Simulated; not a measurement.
Values are calculated unless marked as measured or tabulated.
Task: All-electron atom: the astatine ion At4+ in [Hg] 6p1. Code: a radial shooting solver on a logarithmic mesh with Libxc functionals. Model: Dirac Kohn-Sham, LDA (Slater exchange, VWN5 correlation), spin-unpolarised, spherical densities, point nucleus; open shells fill j = l - 1/2 first.

Spin-orbit splittings of the eigenvalues, e(l+1/2) - e(l-1/2), with zeta = 2 splitting/(2l+1) and mean radii in bohr:

| shell | occ. | splitting (eV) | zeta (eV) | <r> j=l-1/2 | <r> j=l+1/2 |
|---|---|---|---|---|---|
| 2p | 6 | 2598 | 1732 | 0.05197 | 0.06127 |
| 3p | 6 | 585.6 | 390.4 | 0.1560 | 0.1729 |
| 3d | 10 | 123.2 | 49.28 | 0.1498 | 0.1549 |
| 4p | 6 | 146.5 | 97.68 | 0.3633 | 0.3986 |
| 4d | 10 | 27.32 | 10.93 | 0.4002 | 0.4112 |
| 4f | 14 | 6.502 | 1.858 | 0.4149 | 0.4208 |
| 5p | 6 | 30.18 | 20.12 | 0.8330 | 0.9187 |
| 5d | 10 | 4.016 | 1.607 | 1.091 | 1.126 |
| 6p | 1 | ? | ? | 2.033 | 2.223 |

Estimate the 6p splitting.

Result: 4.717 eV (zeta = 3.145 eV).

Time and hardware: the calculation behind this needed 0.23 s (wall time) on one thread (processor not recorded).
